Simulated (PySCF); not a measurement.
Co(Cp)(CO)2 (C7H5CoO2), SMILES [O+]#[C-]->[Co+]<-[C-]#[O+].c1cc[cH-]c1 (of its parts, which are bonded in the computed structure), neutral, multiplicity 1.

Geometry: PBE0-D3(BJ)/def2-SVP. The spin state was assumed, not searched. The isomer is the one that the SMILES or the coordinates give; other isomers of the formula were not compared.

All values below come from PBE0-D3(BJ)/def2-SVP in PySCF.

Frequencies are harmonic and unscaled.

A small imaginary wavenumber (i) marks a very flat motion, where grid noise or a shallow saddle decides the sign.

| mode | ν (cm⁻¹) | IR (km/mol) | moving atoms (share of kinetic energy) |
|---|---|---|---|
| 1 | 1i | 0.0 | C 55 %, O 31 %, H 14 % |
| 2 | 99 | 0.1 | O 83 %, C 12 % |
| 3 | 110 | 0.0 | O 37 %, Co 33 %, C 23 % |
| 4 | 120 | 0.2 | C 37 %, O 37 %, Co 18 % |
| 5 | 345 | 0.6 | C 61 %, Co 17 %, O 14 %, H 8 % |
| 6 | 352 | 2.0 | C 69 %, Co 16 %, H 12 % |
| 7 | 373 | 1.6 | C 76 %, H 10 % |
| 8 | 380 | 0.2 | C 78 %, O 16 % |
| 9 | 480 | 5.3 | C 77 %, O 23 % |
| 10 | 517 | 0.2 | C 54 %, O 31 %, Co 15 % |
| 11 | 560 | 29.2 | C 72 %, Co 16 %, O 10 % |
| 12 | 578 | 48.8 | Co 42 %, O 30 %, C 27 % |
| 13 | 608 | 0.1 | C 82 %, H 18 % |
| 14 | 614 | 0.3 | C 81 %, H 18 % |
| 15 | 646 | 53.9 | C 56 %, Co 29 %, O 13 % |
| 16 | 812 | 1.6 | H 78 %, C 22 % |
| 17 | 823 | 48.3 | H 86 %, C 13 % |
| 18 | 843 | 0.2 | C 85 %, H 15 % |
| 19 | 846 | 1.3 | C 85 %, H 15 % |
| 20 | 889 | 3.4 | H 78 %, C 21 % |
| 21 | 934 | 0.1 | H 81 %, C 19 % |
| 22 | 946 | 3.7 | H 80 %, C 19 % |
| 23 | 1012 | 8.8 | H 67 %, C 33 % |
| 24 | 1039 | 16.3 | H 72 %, C 28 % |
| 25 | 1068 | 0.1 | H 85 %, C 15 % |
| 26 | 1068 | 0.0 | H 86 %, C 14 % |
| 27 | 1158 | 1.5 | C 87 %, H 13 % |
| 28 | 1273 | 0.0 | H 77 %, C 23 % |
| 29 | 1424 | 1.1 | C 85 %, H 15 % |
| 30 | 1434 | 3.6 | C 87 %, H 13 % |
| 31 | 1460 | 4.6 | C 74 %, H 26 % |
| 32 | 1499 | 1.7 | C 74 %, H 26 % |
| 33 | 2130 | 923.7 | C 60 %, O 40 % |
| 34 | 2178 | 900.3 | C 61 %, O 39 % |
| 35 | 3261 | 0.2 | H 92 %, C 8 % |
| 36 | 3263 | 0.1 | H 92 %, C 8 % |
| 37 | 3274 | 0.0 | H 91 %, C 9 % |
| 38 | 3283 | 0.1 | H 91 %, C 9 % |
| 39 | 3289 | 0.8 | H 90 %, C 10 % |
